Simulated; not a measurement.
Consider the formal exchange of groups at the In–F bond: `[F][InH2]` + `NCB[TeH]` → `[InH2][BH][TeH]` + `NCF`.

Computed with an electronic-structure code on PBE0-D4/def2-TZVP structures; ΔE is electronic, products minus reactants. CCSD(T)/CBS is the MP2 limit (def2-TZVPP, def2-QZVPP) plus CCSD(T) − MP2 in def2-TZVPP, frozen cores. Functionals use def2-TZVPP. def2 core potentials past Kr. For In, Te outer-core shells are correlated without core-valence functions, which leaves a few kJ/mol of doubt a bond. Each species was taken in one conformer, which may not be the lowest.

```
  level  ΔE (kJ/mol)
ωB97X-V        109.1
 B2PLYP        109.0
```

Task: What does CCSD(T)/CBS give? (An estimate is asked.)

Result: the program gave: +110.6 kJ/mol. The listed levels differ from it by -1.5, -1.6 kJ/mol.

Largest T1 diagnostic among the species: 0.016.

CCSD(T)/CBS has its own doubt, a few kJ/mol and more with outer-core shells, so smaller differences from it don't rank the levels.

Wall-clock times of runs on species here: CCSD(T)/def2-TZVPP single point (4 runs), 5.5 s to 2.4 min each. They ran on 2 to 4 threads of Arm Neoverse V1 or Arm Neoverse V2 (where recorded). Some shared hosts; development build.
